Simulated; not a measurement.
Relaxation path of [Ge3H7]+ (intended: bonds 2 Ge–Ge, 7 Ge–H) (every atom displaced at random, sigma 0.40 A). Method: B3LYP (VWN5)/def2-TZVP, restricted.

```xyz
10

Ge     1.9371     0.5111     0.1477
Ge     0.6264    -0.4433    -0.0218
Ge    -2.8949     0.4065     0.1151
H      3.4489    -1.2484     0.1865
H      2.6344     0.8394     1.3032
H      3.1007     1.8668    -0.8906
H      0.0529    -1.5137    -1.5975
H     -3.0178    -1.9444     0.0869
H     -3.8987     0.5744    -0.6443
H     -1.9890     0.9516     1.3148
```
Charge +1, spin multiplicity 1.

Energy above the end point at the optimiser's evaluations (trial steps that it rejected included):

```json
[
 {"evaluation": "1", "kcal/mol": "440.54"},
 {"evaluation": "2", "kcal/mol": "220.64"},
 {"evaluation": "4", "kcal/mol": "59.66"},
 {"evaluation": "5", "kcal/mol": "30.51"},
 {"evaluation": "6", "kcal/mol": "15.55"},
 {"evaluation": "8", "kcal/mol": "2.66"},
 {"evaluation": "9", "kcal/mol": "0.60"},
 {"evaluation": "11", "kcal/mol": "0.03"},
 {"evaluation": "12", "kcal/mol": "0.02"},
 {"evaluation": "13", "kcal/mol": "0.01"},
 {"evaluation": "15", "kcal/mol": "0.01"},
 {"evaluation": "16", "kcal/mol": "0.01"},
 {"evaluation": "17", "kcal/mol": "0.01"},
 {"evaluation": "19", "kcal/mol": "0.00"},
 {"evaluation": "20", "kcal/mol": "0.00"},
 {"evaluation": "22", "kcal/mol": "0.00"},
 {"evaluation": "23", "kcal/mol": "0.00"},
 {"evaluation": "24", "kcal/mol": "0.00"},
 {"evaluation": "26", "kcal/mol": "0.00"},
 {"evaluation": "27", "kcal/mol": "0.00"}
]
```

Distances along the way (Å):

```tsv
evaluation	Ge2–Ge3	Ge1–Ge2	Ge3–H8
1	3.62	1.63	2.35
6	2.82	2.58	1.51
11	2.49	2.49	1.53
16	2.49	2.49	1.53
21	2.49	2.49	1.53
27	2.49	2.49	1.53
```

Outcome: the intended bonds are there; minimum (C2).
